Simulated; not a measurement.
The numbers below are computed, except where a source is named.
Md2.6+, configuration [Kr] 4d10 4f14 5s(up 1, down 0.4) 5p6 5d10 5f13 6s2 6p6 (fractional occupations, a model configuration). Code: a radial shooting solver on a logarithmic mesh with Libxc functionals. Model: scalar-relativistic Kohn-Sham, BLYP, spin-polarised, spherical densities, finite nucleus; open shells are filled with parallel spins first (spin-orbit coupling, left out, can overturn this in heavy ions); Fermi nuclear charge, rms radius 5.89 fm (estimated from 0.836 A^(1/3) + 0.57 fm).

Normalised radial functions P(r) = r R(r), r in bohr:

r	6s down
0.0008887	0.0878
0.00138	0.1108
0.002143	0.1339
0.003327	0.1505
0.005124	0.1482
0.007957	0.1078
0.01235	0.0114
0.01918	-0.1290
0.02979	-0.2227
0.04588	-0.1113
0.07124	0.2089
0.1106	0.2528
0.1717	-0.2794
0.2667	-0.2550
0.4108	0.5568
0.6378	0.0480
0.9903	-1.0429
1.538	-0.7822
2.388	-0.1842
3.678	-0.0127

6s down: eigenvalue -85.304 eV, 5 radial nodes at r = 0.0129, 0.0542, 0.140, 0.305, 0.648 bohr, <r> = 1.22 bohr, 90 % of the charge inside 1.73 bohr.

Time and hardware: the run behind this needed 0.31 s of wall time on one thread (processor not recorded).
